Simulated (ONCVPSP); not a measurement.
Scattering properties, ONCV potential for zinc (Zn)

ONCVPSP 4.0.1 input, shortened (lines: element, Z, core and valence counts, functional; n l f; lmax; l rc ep ncon nbas qcut; lloc lpopt rc5 dvloc0; l nproj debl; icmod fcfact rcfact), PBE, scalar-relativistic:

```
  Zn 30.00    5    3        4      upf
    1    0    2.00
    2    0    2.00
    2    1    6.00
    3    0    2.00
    3    1    6.00
    3    2   10.00
    4    0    1.75
    4    1    0.25
    2
    0    1.95    0.00    3    6    3.10
    1    2.50    0.00    3    7    3.90
    2    1.25    0.00    4    9   12.90
    4    5    1.15    0.00
    0    2    2.80
    1    2    2.10
    2    2    1.80
    3    3.50    1.05
```

The phase is arctan(r·R′/R) of the radial function R(r), unwrapped; energies in Ha, scanned from -2 to 5 Ha. A pole is an energy at which the radial function vanishes at the test radius. The pseudo phase is shifted by a multiple of π to meet the all-electron one at the reference energy, and phase errors are pseudo minus all-electron; the curves can meet again beyond the range given. Levels narrower than the energy grid can be missing from the lists of poles.

| channel | radius (bohr) | reference energy (Ha) | poles, all-electron | poles, pseudo | unbroken range about the reference energy with phases within 0.05 rad | phase error 1 Ha above the reference energy (rad) |
| --- | --- | --- | --- | --- | --- | --- |
| s | 1.98 | -0.23 | 1.76 | 1.71, 1.89 | below 1.8 | -0.002 |
| p | 2.54 | -0.05 | 1.05 | 1.05, 4.00 | below 2.7 | -0.001 |
| d | 1.27 | -0.40 | 0.41 | 0.41 | the whole range | +0.000 |

Note: no bound ghost flagged; GHOST(+) flagged for s at 50.3 eV, p at 116.0 eV.

Phases in the d channel:

```
E (Ha)  all-electron  pseudo
 -1.98         0.817   0.817
 -1.62         0.598   0.598
 -1.26         0.188   0.188
 -0.90        -0.457  -0.457
 -0.54        -1.006  -1.006
 -0.18        -1.313  -1.313
  0.18        -1.490  -1.490
  0.54        -1.609  -1.609
  0.90        -1.701  -1.701
  1.26        -1.783  -1.783
  1.62        -1.864  -1.864
  1.98        -1.952  -1.952
  2.34        -2.058  -2.058
  2.70        -2.196  -2.196
  3.06        -2.386  -2.385
  3.42        -2.656  -2.653
  3.78        -3.017  -3.010
  4.14        -3.411  -3.402
  4.50        -3.743  -3.733
  4.86        -3.981  -3.971
```

Cost: the ONCVPSP run behind this took 4.3 s (wall time) on one thread (processor not recorded).
